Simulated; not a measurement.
Reactions of AlClFH3Si (`[F][AlH][SiH2]Cl`).

Program: an electronic-structure code. Geometries: PBE0-D4/def2-TZVP. ΔE: electronic, gas phase. CCSD(T)/CBS is the MP2 limit (def2-TZVPP, def2-QZVPP) plus CCSD(T) − MP2 in def2-TZVPP, frozen cores. This one scheme is used for every species. Functionals use def2-TZVPP. For Ga outer-core shells are correlated without core-valence functions, which leaves a few kJ/mol of doubt a bond. Scalar relativity is left out up to krypton. One conformer a species, not always the lowest.

```tsv
reaction	CCSD/CBS(def2) (kJ/mol)	B2PLYP (kJ/mol)	r2SCAN-D4 (kJ/mol)
`[F][AlH][SiH2]Cl` → `[F][Al]([SiH3])[Cl]`	-84	-85	-88
`[F][AlH][SiH2]Cl` + `CNC(C)C` → `CC(C)[NH][AlH][F]` + `C[SiH2]Cl`	-182	-184	-182
`[F][AlH][SiH2]Cl` + `C=[CH][GaH][F]` → `C=[CH][AlH][SiH2]Cl` + `[F][GaH][F]`	98	91	87
`[F][AlH][SiH2]Cl` + `CBN(C)C` → `C[N](C)[AlH][F]` + `CB[SiH2]Cl`	72	73	72
`[F][AlH][SiH2]Cl` → `[F][AlH2]` + `[SiH]Cl`	193	186	213
`[F][AlH][SiH2]Cl` + `O[SiH](Cl)Cl` → `Cl[SiH2]O[SiH](Cl)Cl` + `[F][AlH2]`	-119	-118	-111
`[F][AlH][SiH2]Cl` + CH₄ → `[CH3][AlH][SiH2]Cl` + H–F	194	202	196
`[F][AlH][SiH2]Cl` + H₂S → `[F][AlH][SH]` + `[SiH3]Cl`	-118	-120	-119
`[F][AlH][SiH2]Cl` + `N[SiH3]` → `[SiH3][NH][AlH][SiH2]Cl` + H–F	78	86	79
`[F][AlH][SiH2]Cl` + ethylene → `C=[CH][AlH][SiH2]Cl` + H–F	180	186	180
```

Problem. Give the CCSD(T)/CBS values in the same order. (Best estimate.)

Solution. Computed: -85, -181, 96, 75, 195, -117, 191, -118, 74, 176 kJ/mol.

Largest T1 diagnostic: 0.015, for `[F][GaH][F]`.

Wall times of runs on species here (2 to 16 atoms): PBE0-D4/def2-TZVPP single point (24 runs), 0.15 to 22 s each on 2 to 4 threads, plus one NVIDIA H100 GPU for 2 of the runs; PBE0-D4/def2-TZVP vibrational analysis (20 runs), 1.2 s to 5.8 min each on 2 to 4 threads, plus one NVIDIA H100 GPU for one of the runs. They ran on various AMD EPYC, Arm Neoverse and Intel Xeon processors (where recorded). Some hosts and some GPUs were shared, so the times are rough. The program was a development build.
